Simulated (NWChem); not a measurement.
```csv
,SMILES,formula,geometry optimised at
A,[NH]=[V]([OH])([OH])[F],VNH3O2F,PBE0/def2-SVP
B,[SnH2]([Cl])[NH2],SnNH4Cl,PBE0/def2-SVP
C,[CH3][Be][OH],CH4BeO,PBE0/def2-SVP
D,[CH3][Zn][F],CH3FZn,PBE0/def2-SVP
```

### Question
Rank by dipole moment, lowest first, as NWChem gives it at B3LYP/def2-SVP; def2 core potentials past Kr. Flexible species stand in one conformer each, which need not be the lowest.

### Answer
C (1.37 D), B (1.76 D), D (2.49 D), A (3.98 D)
